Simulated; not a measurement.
A set of 12 reactions (ligand exchange), with CCSD(T)/CBS values in kJ/mol:

```tsv
reaction	ΔE
`BSB` + `C[SiH](O)Br` → `BO[SiH](C)Br` + `BS`	-68.3
`N=C=C[O][AlH2]` + `OCS[SiH3]` → `[AlH2][O]CS[SiH3]` + `N=C=CO`	-17.2
`CCB(S)Br` + NH₃ → `NB(S)Br` + `CC`	-101.8
`OC1([SeH])CC1` + H₂Se → `[SeH][SeH]` + `OC1CC1`	-30.2
`C[SiH2]SS` + `BN[SiH](C)C` → `BN([SiH2]C)[SiH](C)C` + `SS`	14.5
`[NH2][Ga]([NH2])[NH2]` + CH₃OH → `C[O][Ga]([NH2])[NH2]` + NH₃	-20.0
`[F][GeH2][SiH2]S` + CH₃OH → `CO[SiH2]S` + `[F][GeH3]`	-85.2
`N[Si@H](Cl)[Si@@H](N)F` + HCl → `N[Si@@H](Cl)[Si@@H](N)Cl` + H–F	30.7
`C[O][Ga]([SH])[SH]` + H–F → `C[O][Ga]([F])[SH]` + H₂S	12.8
`C[CH2][GaH][NH2]` + H₂Se → `C[CH2][GaH][SeH]` + NH₃	-68.9
`B[SiH](B)[SiH2]C` + H₂S → `B[SiH](S)[SiH2]C` + BH₃	-54.0
`B[SiH]1BO1` + H–F → `F[SiH]1BO1` + BH₃	-133.0
```

Isolated molecules relaxed with PBE0-D4/def2-TZVP; ΔE leaves out vibrations. CCSD(T)/CBS is the MP2 limit (def2-TZVPP, def2-QZVPP) plus CCSD(T) − MP2 in def2-TZVPP, frozen cores. This one scheme is used for every species. Functionals use def2-TZVPP. For Br, Ga, Ge, Se outer-core shells are correlated without core-valence functions, which leaves a few kJ/mol of doubt a bond. Scalar relativity is left out up to krypton. One conformer a species, not always the lowest. Close contacts that the SMILES don't draw, and that count in the energies: S···Al 2.50 Å in `[AlH2][O]CS[SiH3]`.

(1) Give the mean, mean absolute and largest difference (level minus CCSD(T)/CBS, kJ/mol) for: r2SCAN-D4, PBE0-D4, ωB97X-V, ωB97M-V, B2PLYP, PBE, r2SCAN, PBE0, HF/def2-TZVPP, MP2/def2-TZVPP, SCS-MP2/def2-TZVPP, CCSD(T)/def2-TZVPP, SCS-MP2/def2-QZVPP, CCSD/CBS(def2). (An estimate is asked.)

The largest T1 diagnostic in the set is 0.021, for `B[SiH]1BO1` (customary mark 0.02).

CCSD(T)/CBS is a level of theory with its own doubt, and the functionals carry their triple-zeta basis error, so these figures describe this set and don't rank the functionals.

## Answers

(1) Computed: 
| level | mean | mean absolute | largest |
| --- | --- | --- | --- |
| r2SCAN-D4 | -0.5 | 5.3 | 8.8 |
| PBE0-D4 | 1.3 | 6.8 | 17.4 |
| ωB97X-V | -2.7 | 4.1 | -13.6 |
| ωB97M-V | -2.9 | 3.5 | -9.3 |
| B2PLYP | -2.5 | 6.4 | -13.9 |
| PBE | 4.4 | 9.5 | 28.1 |
| r2SCAN | -0.4 | 5.7 | -9.6 |
| PBE0 | 1.7 | 7.0 | 15.1 |
| HF/def2-TZVPP | -10.1 | 16.6 | -40.2 |
| MP2/def2-TZVPP | -2.1 | 3.8 | -9.1 |
| SCS-MP2/def2-TZVPP | -3.9 | 6.4 | -16.9 |
| CCSD(T)/def2-TZVPP | -0.7 | 3.0 | -6.7 |
| SCS-MP2/def2-QZVPP | -3.7 | 5.4 | -17.0 |
| CCSD/CBS(def2) | -1.1 | 2.7 | -6.8 |

Wall times of runs on species here (2 to 21 atoms): PBE0-D4/def2-TZVPP single point (40 runs), 0.15 to 12 s each on 2 to 4 threads, plus one NVIDIA H100 GPU for 3 of the runs; wB97X-V/def2-TZVPP single point (40 runs), 0.4 to 27 s each on 2 to 4 threads, plus one NVIDIA H100 GPU for 3 of the runs; MP2/def2-QZVPP single point (28 runs), 3.7 to 75 s each on 2 to 4 threads, plus one NVIDIA H100 GPU for 5 of the runs; PBE0-D4/def2-TZVP vibrational analysis (28 runs), 1.2 s to 8.5 min each on 2 to 4 threads, plus one NVIDIA H100 GPU for 2 of the runs. They ran on various AMD EPYC, Arm Neoverse and Intel Xeon processors (where recorded). Some hosts and some GPUs were shared, and the program was a development build.
